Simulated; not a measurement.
The numbers below are computed, except where a source is named.
The mendelevium ion Md2+, 99 electrons, occupied as [Hg] 5f13 6p5.5 6f0.5 (fractional occupations, a model configuration). Level of theory: scalar-relativistic Kohn-Sham, RPBE, spin-polarised, spherical densities, finite nucleus; open shells are filled with parallel spins first (spin-orbit coupling, left out, can overturn this in heavy ions); Fermi nuclear charge, rms radius 5.89 fm (estimated from 0.836 A^(1/3) + 0.57 fm) (a radial shooting solver on a logarithmic mesh with Libxc functionals).

Local quantities along the radius. ELF = 1/(1 + alpha^2) is the electron localisation function; alpha = (tau - tau_W)/tau_unif compares the Pauli kinetic energy density with that of the uniform gas (summed over spins); s = |grad rho|/(2 (3 pi^2)^(1/3) rho^(4/3)) is the reduced gradient; r v_xc is r times the local exchange-correlation potential of spin up (hartree bohr). tau is taken from the large components.

r (bohr),ELF,alpha,s,r v_xc
0.0004954,1.000,0.01385,1.358,-0.1554
0.0006933,1.000,0.01602,1.135,-0.1677
0.0009701,1.000,0.01920,0.9635,-0.1885
0.001368,0.999,0.02420,0.8360,-0.2198
0.001915,0.999,0.03222,0.7518,-0.2602
0.00268,0.998,0.04640,0.7031,-0.3093
0.00375,0.995,0.07407,0.6876,-0.3644
0.005247,0.982,0.1348,0.7038,-0.4200
0.007401,0.922,0.2909,0.7450,-0.4684
0.01036,0.684,0.6801,0.7616,-0.4981
0.01449,0.370,1.304,0.6200,-0.5161
0.02028,0.402,1.220,0.3483,-0.5990
0.02838,0.676,0.6916,0.2941,-0.7677
0.03971,0.728,0.6112,0.4155,-0.8831
0.05602,0.426,1.161,0.4513,-0.8869
0.07839,0.444,1.119,0.2106,-1.009
0.1097,0.700,0.6544,0.3023,-1.238
0.1535,0.407,1.207,0.4241,-1.177
0.2148,0.504,0.9917,0.1562,-1.350
0.303,0.691,0.6683,0.3909,-1.517
0.424,0.299,1.530,0.4746,-1.221
0.5933,0.603,0.8117,0.2569,-1.430
0.8302,0.538,0.9269,0.4528,-1.420
1.162,0.460,1.084,0.5189,-1.307
1.639,0.491,1.018,0.7944,-1.159
2.293,0.213,1.921,1.640,-0.7436
3.209,0.008,11.16,3.471,-0.6180
4.49,0.003,17.51,0.5570,-0.4841
6.283,0.010,9.718,1.268,-0.7053
8.863,0.005,14.59,3.454,-0.3782
12.4,0.000,51.45,11.60,-0.3582

On this mesh the ELF has minima near r = 0.017, 0.066, 0.18, 0.42 bohr, which separate the shells, and maxima near 0.034 (0.74), 0.11 (0.70), 0.30 (0.69), 0.70 (0.63), 1.4 (0.50).

Cost: the run behind this took 0.41 s of wall time on one thread (processor not recorded).
